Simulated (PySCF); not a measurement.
PySCF input:

```python
from pyscf import gto, scf, dft

mol = gto.M(
    atom='''
    Li   -1.02562525   -0.63876841   -0.86919036
    O     0.28597198    0.13039418    0.24605443
    H     0.78909988    0.87315175    0.63913559
    ''',
    basis='def2-tzvpd',
    charge=1,
    spin=1,
    verbose=4,
)

mf = scf.UHF(mol).density_fit(auxbasis='def2-universal-jkfit')
mf.conv_tol = 1e-9
mf.max_cycle = 100
mf.max_memory = 1500
mf.kernel()
if not mf.converged:
    mf = mf.newton()
    mf.kernel(mf.make_rdm1())
for _ in range(2):
    mo, _, stable, _ = mf.stability(return_status=True)
    if stable:
        break
    mf.kernel(mf.make_rdm1(mo, mf.mo_occ))
mf.analyze()
```

**Question.** Predict the final energy.

**Answer.** -82.69778 Eh (HF/def2-TZVPD).
